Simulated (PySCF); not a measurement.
Cl$_{3}$Se, charge +1, triplet (typed; the unrestricted solution is spin-contaminated), geometry from GFN2-xTB of the parent state (a higher spin typed on purpose: for a closed-shell molecule this is an excited state); HF/def2-SVP (PySCF).

PySCF was given this input:
```python
from pyscf import gto, scf

mol = gto.Mole()
mol.atom = '''
    Se   -0.171048    0.207352    0.487115
    Cl   -1.497105   -1.145492   -0.461723
    Cl    0.200067    1.623498   -1.044456
    Cl    1.639134   -0.892711    0.531949
'''
mol.basis = 'def2-svp'
mol.charge = 1
mol.spin = 2
mol.verbose = 4
mol.build()

mf = scf.UHF(mol)
mf.kernel()
```

It wrote (shortened):

```
PySCF version 2.14.0

[INPUT] verbose = 4
[INPUT] num. atoms = 4
[INPUT] num. electrons = 84
[INPUT] charge = 1
[INPUT] spin (= nelec alpha-beta = 2S) = 2
[INPUT] symmetry False subgroup None
[INPUT] Mole.unit = angstrom
[INPUT] Symbol           X                Y                Z      unit          X                Y                Z       unit  Magmom
[INPUT]  1 Se    -0.171048000000   0.207352000000   0.487115000000 AA   -0.323233874155   0.391838491381   0.920513941168 Bohr   0.0
[INPUT]  2 Cl    -1.497105000000  -1.145492000000  -0.461723000000 AA   -2.829118429717  -2.164666157880  -0.872530015413 Bohr   0.0
[INPUT]  3 Cl     0.200067000000   1.623498000000  -1.044456000000 AA    0.378071836563   3.067966583779  -1.973735789159 Bohr   0.0
[INPUT]  4 Cl     1.639134000000  -0.892711000000   0.531949000000 AA    3.097514341463  -1.686979298387   1.005237922236 Bohr   0.0

nuclear repulsion = 572.138442845563
number of shells = 36
number of NR pGTOs = 182
number of NR cGTOs = 86
basis = def2-svp
ecp = {}

******** <class 'pyscf.scf.uhf.UHF'> ********
method = UHF
initial guess = minao
damping factor = 0
level_shift factor = 0
DIIS = <class 'pyscf.scf.diis.CDIIS'>
diis_start_cycle = 1
diis_space = 8
diis_damp = 0
SCF conv_tol = 1e-09
SCF conv_tol_grad = None
SCF max_cycles = 50
direct_scf = True
direct_scf_tol = 1e-13
number electrons alpha = 43  beta = 41
Set gradient conv threshold to 3.16228e-05
init E= -3777.24084587819

cycle= 1 E= -3776.92389700379  delta_E= 0.317  |g|= 0.481  |ddm|= 2.51
cycle= 2 E= -3777.01188288747  delta_E= -0.088  |g|= 0.383  |ddm|= 1.26
cycle= 3 E= -3777.08479479571  delta_E= -0.0729  |g|= 0.0516  |ddm|= 0.476
cycle= 4 E= -3777.08876672115  delta_E= -0.00397  |g|= 0.0284  |ddm|= 0.103
cycle= 5 E= -3777.09077530497  delta_E= -0.00201  |g|= 0.0147  |ddm|= 0.0888
cycle= 6 E= -3777.09157009079  delta_E= -0.000795  |g|= 0.00601  |ddm|= 0.0729
cycle= 7 E= -3777.09169663283  delta_E= -0.000127  |g|= 0.00156  |ddm|= 0.0371
cycle= 8 E= -3777.09170231999  delta_E= -5.69e-06  |g|= 0.000471  |ddm|= 0.00727
cycle= 9 E= -3777.09170292006  delta_E= -6e-07  |g|= 0.000201  |ddm|= 0.0016
cycle= 10 E= -3777.09170304372  delta_E= -1.24e-07  |g|= 7.57e-05  |ddm|= 0.000772
cycle= 11 E= -3777.09170306222  delta_E= -1.85e-08  |g|= 3.06e-05  |ddm|= 0.000292
cycle= 12 E= -3777.09170306503  delta_E= -2.81e-09  |g|= 1.67e-05  |ddm|= 0.000104
cycle= 13 E= -3777.09170306585  delta_E= -8.25e-10  |g|= 8.6e-06  |ddm|= 7.16e-05
Extra cycle  E= -3777.09170306605  delta_E= -1.92e-10  |g|= 6.69e-06  |ddm|= 2.15e-05
converged SCF energy = -3777.09170306605  <S^2> = 2.1295908  2S+1 = 3.0851845
```
